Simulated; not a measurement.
Input:

Input:
```yaml
crystal:
  periodic: [false, false, false]
  atoms:
    - {symbol: F, position_ang: [0.09702274, -0.21372001, -0.65924507]}
    - {symbol: F, position_ang: [1.90222738, -0.51284677, 0.82747112]}
    - {symbol: H, position_ang: [1.11828981, -0.37846213, 0.19861246]}
    - {symbol: F, position_ang: [-2.00182361, 0.73223562, -0.15073984]}
    - {symbol: H, position_ang: [-1.09512840, 0.32744259, -0.35598838]}
basis:
  gaussian:
    orbitals: def2-TZVPD
hamiltonian:
  xc: {name: wB97X-V}
magnetization: {spin_polarized: true, initial_magnetization: 1}
```

Predict the final energy.

-300.61200 Eh (wB97X-V/def2-TZVPD). The basis has 138 functions.

This state (charge 0, doublet) is run at the relaxed geometry of the species with charge -1 and multiplicity 1.
